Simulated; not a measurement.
The numbers below are computed, except where a source is named.
No+, 101 electrons, occupied as [Rn] 5f13 6d1 7s1 (not the ground configuration).

Level of theory: scalar-relativistic Kohn-Sham, r2SCAN, spin-unpolarised, spherical densities, finite nucleus; meta-GGA in the generalised Kohn-Sham scheme; Fermi nuclear charge, rms radius 5.9 fm (estimated from 0.836 A^(1/3) + 0.57 fm) (a radial shooting solver on a logarithmic mesh with Libxc functionals).

Energy parts (Ry):
total: -73091.0152
kinetic: 90332.6486
electron-nucleus: -189008.8411
Hartree: 26727.3411
exchange-correlation: -1142.1639

Orbitals (lengths in bohr, moments of r in powers of bohr; <r^-3> diverges for s and p1/2):
\begin{tabular}{lrrrrr}
orbital & occ. & eigenvalue (Ry) & <r^2> & <r^4> & <r^-3> \\ \hline
1s & 2 & -11032.76 & 0.0001927 & 1.106e-07 & - \\
2s & 2 & -2153.233 & 0.002837 & 0.00001432 & - \\
2p & 6 & -1713.994 & 0.002707 & 0.00001475 & 74760 \\
3s & 2 & -562.7169 & 0.01822 & 0.0005031 & - \\
3p & 6 & -443.2519 & 0.02051 & 0.0006589 & 18940 \\
3d & 10 & -355.5833 & 0.01728 & 0.0005190 & 1884 \\
4s & 2 & -152.7648 & 0.08232 & 0.009654 & - \\
4p & 6 & -113.8257 & 0.09915 & 0.01424 & 5260 \\
4d & 10 & -80.24250 & 0.1072 & 0.01749 & 487.1 \\
4f & 14 & -46.77449 & 0.1006 & 0.01741 & 112.6 \\
5s & 2 & -36.08004 & 0.3348 & 0.1561 & - \\
5p & 6 & -23.59782 & 0.4338 & 0.2671 & 1362 \\
5d & 10 & -11.95635 & 0.5806 & 0.5060 & 107.3 \\
6s & 2 & -5.63464 & 1.610 & 3.745 & - \\
6p & 6 & -2.72204 & 2.625 & 10.50 & 206.0 \\
5f & 13 & -1.33495 & 1.257 & 3.417 & 13.84 \\
7s & 1 & -0.77798 & 12.31 & 227.5 & - \\
6d & 1 & -0.53439 & 8.962 & 152.0 & 5.553 \\
\end{tabular}

The highest occupied level is 6d at -7.271 eV. The electron density at the nucleus is 1.636e+07 e/bohr^3 (large components only). Summed over all electrons, <r^2> = 69.26 bohr^2, which gives a Langevin (diamagnetic) susceptibility term of -54.9 x 10^-6 cm^3/mol. The density falls to 0.001 e/bohr^3 at r = 4.50 bohr.

The run behind this took 0.14 s of wall time on one thread (processor not recorded).
